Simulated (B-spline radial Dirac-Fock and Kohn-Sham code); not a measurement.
# Pa³⁺: M4-N45N45 lines in intermediate coupling

System: protactinium as Pa³⁺, configuration [Rn] 5f2, inside a Watson sphere of charge -3 and radius 3 Å (a model of the Madelung potential; inside it an electron's potential energy is raised by 14.4 eV).

Input of the calculation (task.json; shells as n, l, electrons):

```json
{"items": [{
  "Z": 91,
  "q": 3,
  "cfg": [[1, 0, 2], [2, 0, 2], [2, 1, 6], [3, 0, 2], [3, 1, 6], [3, 2, 10], [4, 0, 2], [4, 1, 6], [4, 2, 10], [4, 3, 14], [5, 0, 2], [5, 1, 6], [5, 2, 10], [5, 3, 2], [6, 0, 2], [6, 1, 6]],
  "A": 231,
  "rrms": 5.6995,
  "watson": [-3, 3.0],
  "do": ["binding", "quiet", "double"]
}]}
```

Run with: `python xray_run.py task.json out`

Calculated with a B-spline atomic structure program, using Dirac-Fock (average of configuration) total-energy differences with a finite nucleus, the Breit interaction including its frequency dependence, and self-energy and vacuum-polarisation corrections. The two-hole levels come from diagonalising the Coulomb interaction among the jj configurations; intensities are independent-particle Coulomb rates. Kinetic energies are from the vacuum level. Electron correlation is not included. Open outer shells are spectators and are not coupled to the holes.

```csv
kinetic energy (eV),J,leading jj holes (weight),leading LS term (weight)
2043.6,0,N4N4 (0.99),³P0 (0.50)
2055.3,2,N4N4 (1.00),³F2 (0.61)
2090.6,4,N4N5 (0.99),¹G4 (0.86)
2091.4,1,N4N5 (1.00),³P1 (1.00)
2093.4,2,N4N5 (0.99),³P2 (0.51)
2098.0,3,N4N5 (1.00),³F3 (1.00)
2123.2,0,N5N5 (0.99),¹S0 (0.50)
2132.8,2,N5N5 (1.00),¹D2 (0.49)
2136.9,4,N5N5 (0.99),³F4 (0.86)
```

The intensity is shared as follows: 2090.6 eV 29.0 %, 2055.3 eV 25.6 %, 2098.0 eV 14.4 %, 2093.4 eV 13.2 %, 2091.4 eV 8.9 %, 2043.6 eV 8.4 %, 2132.8 eV 0.4 %, 2136.9 eV 0.1 %, 2123.2 eV 0.0 %.

The strongest line, by its leading LS label ¹G4, lies at 2090.6 eV. The mean weight of the leading component is 1.00 in jj and 0.70 in LS coupling, so jj labels describe these levels better.
